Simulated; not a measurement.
System: C3H2F, charge -1, multiplicity 1. It need not be the lowest isomer of its formula. Whether it binds its extra electron was not tested at this geometry. 
Coordinates optimised at B3LYP-D3(BJ)/def2-TZVP:
```xyz
6

C     -1.8351    -0.2727    -0.0715
C     -0.5077    -0.2413    -0.0945
C      0.7780    -0.4126    -0.2075
F      1.5809     0.6811     0.2625
H     -2.4429     0.0926    -0.9001
H     -2.3960    -0.6631     0.7784
```
Charge -1, spin multiplicity 1.

Basis-set convergence of Hartree-Fock and CCSD(T) correlation energies (hartree) with the program. Valence correlation only, unless marked. No spin-orbit coupling. No relativistic terms.

```tsv
basis	functions	E(HF)	E(corr, CCSD(T))
aug-cc-pVDZ	110	-214.10528	-0.66524
aug-cc-pVTZ	230	(withheld)	(withheld)
```

Q: Fill in the missing entries.

A: 
- aug-cc-pVTZ, E(HF): -214.15779
- aug-cc-pVTZ, E(corr, CCSD(T)): -0.79662
